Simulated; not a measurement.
PBE against PBE0 for GeH5Si (SMILES [SiH3][GeH2]), multiplicity 2. Each level is taken at its own relaxed geometries (where no basis is named, def2-TZVP; DFT functionals carry a dispersion term only where D3 is named).

The structure compared is the lowest at PBE0 among those that both levels reach and that pass the checks made (modes over 15 cm⁻¹, clear bonding, no singlet with degenerate open orbitals and, where defined, T1 under 0.022 for singlets or 0.03 for open shells and <S²> within 0.1 of the pure value). Its geometry at PBE0:

```xyz
7

Si    -0.8942     0.1266     0.4193
Ge     1.3788    -0.0257    -0.2355
H     -1.8291    -0.3560    -0.6350
H     -1.2096     1.5467     0.7222
H     -1.0937    -0.6909     1.6439
H      1.7632     0.8613    -1.4365
H      1.8847    -1.4617    -0.4784
```
Charge 0, spin multiplicity 2.

| quantity | PBE | PBE0 | PBE − PBE0 |
|---|---|---|---|
| mean Ge–H bond (Å) | 1.555 | 1.542 | +0.013 |
| mean Si–Ge bond (Å) | 2.383 | 2.370 | +0.012 |
| mean Si–H bond (Å) | 1.497 | 1.487 | +0.009 |
| highest mode (cm⁻¹) | 2176 | 2237 | -60 |
| harmonic zero-point energy (kcal/mol) | 23.29 | 24.12 | -0.83 |

The ab initio and DFT runs are unrestricted. Only some starts were tried; other isomers or loose complexes may lie lower. Modes are matched by rank, not by symmetry. 

PBE0 is itself an approximate functional, so these are differences between two approximations. Differences are taken before rounding.
Like structures have the same bonds, angles within 12° and torsions within 30°; open shells and d-metal species must also agree within 0.045 Å and 12 % in the top mode, and such a diatomic may not be both longer by over 0.015 Å and stiffer by over 3 % at one level, to screen out the grossest mismatches of electronic state.
Bonds are judged by distance (1.2 times the sum of covalent radii, 1.32 for bridging hydrogen, 1.5 where pieces are held stiffly; atoms across a flat four-ring of two O, N, S or halogen bridges, and doubly bridged s-block atoms, are not joined).
